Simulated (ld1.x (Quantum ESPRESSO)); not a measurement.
**Building the TM potential for nobelium (No) (PBE, scalar-relativistic).**

```
Element                 : nobelium
Generator               : ld1.x (Quantum ESPRESSO) 7.5
Type                    : norm-conserving Troullier–Martins (Kleinman–Bylander form)
Functional              : PBE
Relativity              : scalar-relativistic
Frozen core             : [Xe] 4f14 5d10
Valence charge          : 24
Reference configuration : 5f14 6s2 6p6 7s2 7p0
Partial waves           : 6s (bound): rc 1.75 bohr; 6p (bound): rc 1.55 bohr; 6d channel at -0.1 Ry: rc 1.90 bohr; 5f (bound): rc 0.85 bohr
Local potential         : the f channel
Core correction         : none
```

Occupied shells without a wave of their own: 7s. They enter only through the test configuration that unscreens the potential.

Problem. Is a potential produced?

Solution. No. ld1.x (Quantum ESPRESSO) 7.5 stopped with "run_pseudo: Errors in PS-KS equation": the pseudo-atom solver did not find the valence states with the expected number of nodes, which is the usual sign of a ghost state. Before that it printed "Warning: n=2, l=0 expected 1 nodes, found 2".

The run behind this lasted 1.2 s of wall time on one thread (processor not recorded).
